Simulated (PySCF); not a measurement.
O2Zr, charge +1, doublet, at a GFN2-xTB geometry (such geometries of metal compounds can be far from the true shape) (the multiplicity is a formal guess) (core potentials on Zr), with bond 2-1 at 1.6 times its length.

Here is a job for PySCF.
```python
from pyscf import gto, scf

mol = gto.M(
    atom='''
Zr   -0.15826003   -0.17493685   -0.22637589
O     2.44035299    1.12022016   -0.39960218
O    -0.67457295    0.24014796    1.46652175
''',
    basis='def2-svp',
    ecp={'Zr': 'def2-svp'},
    charge=1,
    spin=1,
    verbose=4,
)

mf = scf.UHF(mol)
mf.kernel()
```

Task: What does this run give for the number of basis functions, total energy, nuclear repulsion energy, <S^2>?

Result: 
| Quantity | Result |
|---|---|
| number of basis functions | 59 |
| total energy | -195.6942 Eh |
| nuclear repulsion energy | 54.4748 Eh |
| <S^2> | 0.773 |

These values belong to the state on which the SCF converged, which is not the lowest UHF solution: at cycle 4 the run passed through a lower energy, -195.6965 Eh.
